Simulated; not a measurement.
All-electron atom: Rn+ in [Xe] 4f14 5d10 6s1 6p5 6d1 (not the ground configuration).

All-electron calculation, scalar-relativistic Kohn-Sham, r2SCAN, spin-polarised, spherical densities, finite nucleus; open shells are filled with parallel spins first (spin-orbit coupling, left out, can overturn this in heavy ions); meta-GGA in the generalised Kohn-Sham scheme; Fermi nuclear charge, rms radius 5.6915 fm. Program: a radial shooting solver on a logarithmic mesh with Libxc functionals.

Energy parts (hartree):
part                       energy
total                 -23548.7539
kinetic                26985.6430
electron-nucleus      -59021.8418
Hartree                 8906.9991
exchange-correlation    -419.5542

Orbitals (lengths in bohr, moments of r in powers of bohr; <r^-3> diverges for s and p1/2; r(90%) holds 90 % of the orbital's charge):
orbital,occ.,eigenvalue (hartree),r(90%),<r^2>,<r^-3>
1s up,1,-3626.561,0.0277,0.0003154,-
1s down,1,-3626.557,0.0277,0.0003154,-
2s up,1,-662.0520,0.0985,0.004752,-
2s down,1,-662.0508,0.0985,0.004752,-
2p up,3,-561.5495,0.0948,0.004120,35860
2p down,3,-561.5475,0.0948,0.004120,35860
3s up,1,-163.2571,0.239,0.03043,-
3s down,1,-163.2554,0.239,0.03043,-
3p up,3,-134.7243,0.248,0.03194,8493
3p down,3,-134.7224,0.248,0.03193,8493
3d up,5,-107.2827,0.233,0.02653,994.5
3d down,5,-107.2806,0.233,0.02653,994.5
4s up,1,-39.61606,0.510,0.1434,-
4s down,1,-39.61168,0.510,0.1433,-
4p up,3,-30.23649,0.551,0.1650,2144
4p down,3,-30.23193,0.551,0.1650,2144
4d up,5,-19.86578,0.591,0.1830,225.4
4d down,5,-19.86052,0.591,0.1830,225.4
4f up,7,-8.58337,0.639,0.1964,47.89
4f down,7,-8.57778,0.638,0.1963,47.91
5s up,1,-8.07235,1.09,0.6645,-
5s down,1,-8.06152,1.09,0.6646,-
5p up,3,-5.33674,1.25,0.8532,442.2
5p down,3,-5.32725,1.24,0.8504,442.1
5d up,5,-2.27087,1.59,1.319,34.61
5d down,5,-2.25036,1.57,1.295,35.08
6s up,1,-1.32491,2.61,3.703,-
6s down,0,-1.22936,2.62,3.727,-
6p up,3,-0.73944,3.27,5.718,59.25
6p down,2,-0.65488,3.34,5.926,56.18
6d up,1,-0.20080,5.89,17.18,2.242

The highest occupied level is 6d up at -5.464 eV. The configuration is held as typed, so some empty levels lie below it. The electron density at the nucleus is 4.092e+06 e/bohr^3 (large components only).

Timing: the calculation behind this needed 0.19 s of wall time on one thread (processor not recorded).
